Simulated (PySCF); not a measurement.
A PySCF script (with the pyscf-properties extension) for the NMR shieldings of SMILES C[C@@]1(BPBBr)C=CC1, C5H10B2BrP, on a GFN2-xTB geometry:

```python
import basis_set_exchange as bse
import numpy as np
from pyscf import gto, dft
from pyscf.prop import nmr

atoms = """
C    -2.038075    0.468919    1.115731
C    -0.882783    0.030554    0.219261
B     0.529361   -0.004620    0.935068
P     1.990811   -0.657950    0.069225
B     3.652288   -0.021042    0.427494
Br    4.053468    0.536546    2.174814
C    -1.171915   -1.223588   -0.588580
C    -1.122741   -0.612338   -1.767119
C    -0.871898    0.745077   -1.182218
H    -2.121550   -0.195688    1.972602
H    -1.873345    1.480095    1.481477
H    -2.979734    0.443746    0.569771
H     0.673238    0.334856    2.048170
H     1.813839   -0.813569   -1.284400
H     4.508745   -0.010746   -0.371712
H    -1.337588   -2.236014   -0.266952
H    -1.215257   -0.935718   -2.788820
H     0.068237    1.222989   -1.465510
H    -1.684905    1.457742   -1.305763
"""
names = dict.fromkeys(["C", "B", "P", "Br", "H"], "pcSseg-1")
basis = {el: gto.basis.parse(bse.get_basis(n, elements=[el], fmt="nwchem")) for el, n in names.items()}
mol = gto.M(atom=atoms, basis=basis, charge=0, verbose=0)
mf = dft.RKS(mol, xc="PBE0")
mf.grids.level = 2
mf.grids.alignment = dft.numint.BLKSIZE   # the property module wants whole blocks of grid points
mf.conv_tol = 1e-9
mf.kernel()

calc = nmr.RKS(mf)   # GIAO
C = mf.mo_coeff
Co = C[:, mf.mo_occ > 0]
resp = mf.gen_response(singlet=True, hermi=2)
def vind(x):   # induced exchange potential for any number of trial vectors
    d = np.einsum("pi,xij,qj->xpq", C, 2 * x.reshape(-1, C.shape[1], Co.shape[1]), Co, optimize=True)
    return np.einsum("xpq,pi,qj->xij", resp(d - d.transpose(0, 2, 1)), C, Co, optimize=True).ravel()
mo1, _ = nmr.rhf.solve_mo1(calc, with_cphf=vind)
sigma = calc.kernel(mo1)
for i, s in enumerate(sigma):   # ppm
    print("%2d %-2s %9.2f" % (i, mol.atom_pure_symbol(i), np.trace(s) / 3))
```

Task: Give the expected output.

Result: 
```
 0 C     159.55
 1 C     139.15
 2 B      23.72
 3 P     350.25
 4 B      30.76
 5 Br   2159.46
 6 C      29.28
 7 C      43.00
 8 C     138.88
 9 H      29.88
10 H      29.83
11 H      30.59
12 H      23.42
13 H      26.60
14 H      23.96
15 H      25.36
16 H      25.07
17 H      29.22
18 H      29.39
```

These numbers come from an equivalent density-fitted implementation of the same equations, which agrees with the script to about 0.01 ppm for H and up to a few tenths of a ppm for heavy atoms, so last digits may differ.

Relativistic effects, spin–orbit coupling among them, are left out; they matter for Br and for the light atoms bonded to it.

Size and cost of the density-fitted run: 234 basis functions, 2 min wall time on 1 thread of an Arm Neoverse N1, shared host; peak memory 1 GiB.
